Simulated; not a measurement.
Species: Cf+. Configuration: [Rn] 5f9 7s1 7p1 (not the ground configuration).

Calculated with a radial shooting solver on a logarithmic mesh with Libxc functionals: scalar-relativistic Kohn-Sham, PBEsol, spin-polarised, spherical densities, point nucleus; open shells are filled with parallel spins first (spin-orbit coupling, left out, can overturn this in heavy ions).

Energy parts (hartree):
part                       energy
total                 -32937.6266
kinetic                40004.5234
electron-nucleus      -84514.1465
Hartree                12094.2235
exchange-correlation    -522.2270

Orbitals (lengths in bohr, moments of r in powers of bohr; r(max) is where P^2 peaks; r(90%) holds 90 % of the orbital's charge):
orbital  occ.  eigenvalue (hartree)    r(max)  r(90%)       <r^4>   <1/r>
1s up       1             -4990.839  0.007186  0.0231   1.379e-07   139.0
1s down     1             -4990.838  0.007186  0.0231   1.379e-07   139.0
2s up       1             -956.8712   0.04362  0.0814  0.00001829   32.75
2s down     1             -956.8699   0.04362  0.0814  0.00001829   32.75
2p up       3             -774.5869   0.03807  0.0809  0.00001795   26.20
2p down     3             -774.5855   0.03807  0.0809  0.00001795   26.20
3s up       1             -246.7782    0.1241   0.197   0.0006442   11.98
3s down     1             -246.7537    0.1241   0.197   0.0006441   11.98
3p up       3             -196.9832    0.1286   0.210   0.0008128   10.16
3p down     3             -196.9573    0.1286   0.210   0.0008128   10.16
3d up       5             -158.2718    0.1055   0.198   0.0006334   9.354
3d down     5             -158.2511    0.1055   0.198   0.0006333   9.354
4s up       1             -65.50957    0.2754   0.413     0.01261   5.243
4s down     1             -65.49276    0.2754   0.413     0.01261   5.242
4p up       3             -49.30644    0.2979   0.453     0.01820   4.519
4p down     3             -49.29179    0.2979   0.453     0.01819   4.519
4d up       5             -34.57452    0.3004   0.479     0.02244   4.079
4d down     5             -34.55820    0.3004   0.479     0.02241   4.079
4f up       7             -19.48619    0.2576   0.485     0.02340   3.741
4f down     7             -19.46168    0.2576   0.485     0.02333   3.741
5s up       1             -15.36787    0.5630   0.830      0.2097   2.412
5s down     1             -15.29217    0.5624   0.828      0.2083   2.418
5p up       3             -10.21539    0.6299   0.947      0.3547   2.054
5p down     3             -10.11949    0.6289   0.946      0.3521   2.060
5d up       5              -5.22861    0.7041    1.12      0.6879   1.723
5d down     5              -5.11677    0.7025    1.12      0.6854   1.727
5f up       7              -0.69862    0.8658    1.79       5.008   1.178
5f down     2              -0.58815    0.8646    1.84       5.585   1.166
6s up       1              -2.60468     1.178    1.82       4.855   1.034
6s down     1              -2.50283     1.182    1.84       4.996   1.026
6p up       3              -1.37348     1.423    2.32       12.61  0.8063
6p down     3              -1.29597     1.433    2.34       13.07  0.7965
7s up       1              -0.45473     2.944    4.74       217.2  0.3775
7s down     0              -0.39356     2.949    4.70       212.8  0.3803
7p up       1              -0.26245     3.920    6.28       673.2  0.2817

The highest occupied level is 7p up at -7.142 eV. The configuration is held as typed, so some empty levels lie below it. Summed over all electrons, <r^2> = 83.58 bohr^2, which gives a Langevin (diamagnetic) susceptibility term of -66.2 x 10^-6 cm^3/mol.

Run on one thread of a shared host, so times are rough (Arm Neoverse V2): 0.42 s of CPU time, 0.42 s wall, 16 iterations on 2686 mesh points.
